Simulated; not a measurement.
Results of a calculation; reference values are marked as such.
Rf XV, configuration [Xe] 4f14 5d9 5f9 6s2 6p2 (not the ground configuration). Code: a radial shooting solver on a logarithmic mesh with Libxc functionals. Model: scalar-relativistic Kohn-Sham, r2SCAN, spin-polarised, spherical densities, finite nucleus; open shells are filled with parallel spins first (spin-orbit coupling, left out, can overturn this in heavy ions); meta-GGA in the generalised Kohn-Sham scheme; Fermi nuclear charge, rms radius 5.95 fm (estimated from 0.836 A^(1/3) + 0.57 fm).

Radial electron density D(r) = 4 pi r^2 rho(r):

r (bohr),D(r) (e/bohr),spin D(r)
0.0005558,21.88,-0.000254
0.0007354,30.61,-0.000344
0.0009808,42.55,-0.000449
0.001298,57.52,-0.000544
0.001717,75.93,-0.000574
0.00229,97.90,-0.000397
0.00303,120.4,0.000282
0.004042,141.3,0.00216
0.005348,154.8,0.00635
0.007132,157.1,0.0154
0.009437,148.1,0.0319
0.01249,136.8,0.0592
0.01665,139.5,0.0978
0.02204,166.8,0.135
0.02939,203.6,0.156
0.03889,209.5,0.171
0.05186,179.0,0.283
0.06862,171.6,0.597
0.0908,204.4,0.987
0.1211,191.1,1.41
0.1602,140.2,2.55
0.2137,152.3,3.48
0.2828,142.3,1.21
0.3771,75.95,0.542
0.499,57.47,6.37
0.6603,50.71,10.1
0.8806,28.06,8.61
1.165,11.28,5.25
1.554,2.433,1.51
2.056,0.1940,0.144
2.743,0.003249,0.00274

D(r) has 5 maxima, at r = 0.00648, 0.0350, 0.101, 0.239, 0.524 bohr, and minima at 0.0141, 0.0623, 0.174, 0.495 bohr, inside which lie 1.80, 10.67, 30.29, 64.09 electrons.

Timing: the calculation behind this needed 0.36 s of wall time on one thread (processor not recorded).
